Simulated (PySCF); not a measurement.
BeH2. Atoms are numbered in the order given.

```xyz
3

Be     0.0000     0.0000     0.0000
H      0.0000     0.0000    -1.3362
H      0.0000     0.0000     1.3362
```
Charge 0, spin multiplicity 1.

The structure is a stationary point at PBE0-D3(BJ)/def2-TZVPD. The isomer is the one that the SMILES or the coordinates give; other isomers of the formula were not compared.

These are PBE/def2-TZVPD in PySCF values and carry that method's errors.

ESP charges are fitted to the potential on shells at 1.4 to 2.0 van der Waals radii. Atomic charges (e):

| atom | meta-Löwdin | ESP fit | IAO |
|---|---|---|---|
| Be1 | 0.97 | 0.58 | 1.14 |
| H2 | -0.48 | -0.29 | -0.57 |
| H3 | -0.48 | -0.29 | -0.57 |
